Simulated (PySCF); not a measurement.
CdTe, singlet, at a GFN2-xTB geometry (such geometries of metal compounds can be far from the true shape) (core potentials on Cd, Te); PBE/def2-SVPD, polarisability run with PySCF.

The PySCF input:
```python
from pyscf import gto, scf, dft
from pyscf.prop import polarizability

mol = gto.Mole()
mol.atom = '''
    Cd   -0.000000   -0.000000   -1.302979
    Te    0.000000    0.000000    1.202750
'''
mol.basis = 'def2-svpd'
mol.ecp = {'Cd': 'def2-svpd', 'Te': 'def2-svpd'}
mol.charge = 0
mol.spin = 0
mol.verbose = 3
mol.build()

mf = dft.RKS(mol)
mf.xc = 'pbe'
mf.kernel()
alpha = mf.Polarizability().polarizability()[2, 2]
print('alpha_zz =', alpha)
```

Question: What does PySCF print? Leave out banner, timings and long lists.

Answer: 
```
site-packages/pyscf/prop/efg/rhf.py:45: UserWarning: Module EFG is under testing
  warnings.warn('Module EFG is under testing')
site-packages/pyscf/prop/efg/dhf.py:30: UserWarning: Module EFG is under testing
  warnings.warn('Module EFG is under testing')
site-packages/pyscf/prop/zfs/uhf.py:40: UserWarning: Module ZFS is under testing
  warnings.warn('Module ZFS is under testing')
site-packages/pyscf/prop/gtensor/uhf.py:43: UserWarning: Module g-tensor is under testing
  warnings.warn('Module g-tensor is under testing')
site-packages/pyscf/prop/gtensor/uks.py:41: UserWarning: Module g-tensor is under testing
  warnings.warn('Module g-tensor is under testing')
site-packages/pyscf/prop/hfc/uks.py:35: UserWarning: Module HFC is under testing
  warnings.warn('Module HFC is under testing')
site-packages/pyscf/prop/magnetizability/rhf.py:39: UserWarning: Module magnetizability is under testing
  warnings.warn('Module magnetizability is under testing')
site-packages/pyscf/prop/magnetizability/uhf.py:37: UserWarning: Module magnetizability is under testing
  warnings.warn('Module magnetizability is under testing')
site-packages/pyscf/prop/magnetizability/rks.py:37: UserWarning: Module magnetizability is under testing
  warnings.warn('Module magnetizability is under testing')
site-packages/pyscf/prop/magnetizability/uks.py:39: UserWarning: Module magnetizability is under testing
  warnings.warn('Module magnetizability is under testing')
site-packages/pyscf/prop/polarizability/uhf.py:34: UserWarning: Module polarizability is under testing
  warnings.warn('Module polarizability is under testing')
site-packages/pyscf/prop/polarizability/rks.py:29: UserWarning: Module polarizability is under testing
  warnings.warn('Module polarizability is under testing')
site-packages/pyscf/prop/polarizability/uks.py:29: UserWarning: Module polarizability is under testing
  warnings.warn('Module polarizability is under testing')
converged SCF energy = -435.737623857014
alpha_zz = 124.0490769045276
```
